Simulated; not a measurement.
The numbers below are computed, except where a source is named.
Ionisation ladder of iridium, from Ir4+ to Ir15+. Each ion is in the ground configuration listed by NIST, and IE = E(next ion) - E(this ion). Level of theory: scalar-relativistic Kohn-Sham, PBE, spin-polarised, spherical densities, finite nucleus; open shells are filled with parallel spins first (spin-orbit coupling, left out, can overturn this in heavy ions); Fermi nuclear charge, rms radius 5.4032 fm (a radial shooting solver on a logarithmic mesh with Libxc functionals).

species           configuration  E (hartree)  IE, Delta-SCF (eV)  -e(HOMO) (eV)     HOMO  <r> HOMO (bohr)  IE, NIST (eV)       kind  error (eV)
Ir4+              [Xe] 4f14 5d5  -17820.5660              59.199         52.095    5d up             1.48             57     theory      +2.199
Ir5+              [Xe] 4f14 5d4  -17818.3905              73.934         66.467    5d up             1.42             72     theory      +1.934
Ir6+              [Xe] 4f14 5d3  -17815.6734              89.339         81.559    5d up             1.38             89     theory      +0.339
Ir7+              [Xe] 4f14 5d2  -17812.3903              105.32         97.275    5d up             1.34            105     theory        +0.3
Ir8+              [Xe] 4f14 5d1  -17808.5198              121.80         113.53    5d up             1.30            123  semi-emp.        -0.9
Ir9+                  [Xe] 4f14  -17804.0437              197.44         187.47       5p             1.06            195  semi-emp.        +2.6
Ir10+    [Kr] 4d10 4f14 5s2 5p5  -17796.7879              217.78         207.71  5p down             1.04            217     theory        +0.8
Ir11+    [Kr] 4d10 4f14 5s2 5p4  -17788.7848              238.30         228.15  5p down             1.03            240     theory        -1.7
Ir12+    [Kr] 4d10 4f14 5s2 5p3  -17780.0276              264.24         253.64    5p up             1.01            264     theory        +0.2
Ir13+    [Kr] 4d10 4f14 5s2 5p2  -17770.3170              285.86         275.19    5p up             1.00            303     theory       -17.1
Ir14+    [Kr] 4d10 4f14 5s2 5p1  -17759.8117              307.62         296.90    5p up            0.988            329     theory       -21.4
Ir15+        [Kr] 4d10 4f14 5s2  -17748.5070              375.03         356.05       4f            0.508            356     theory       +19.0

Reference values: NIST Atomic Spectra Database (exp. = measured, semi-emp. = semi-empirical, theory = theoretical value adopted there). Errors are taken from the NIST values before rounding. The ionisation energy per charge of the ion left behind rises most, in proportion, at Ir9+ ([Xe] 4f14), from 13.533 to 19.744 eV. Open shells are spherical and high-spin; term and fine-structure splittings are not resolved. Spin-orbit splitting is averaged out at the scalar-relativistic level.

Run times: 13 timed runs behind this took 0.36 to 6.8 s of wall time each (median 0.4 s), on one thread (processor not recorded).
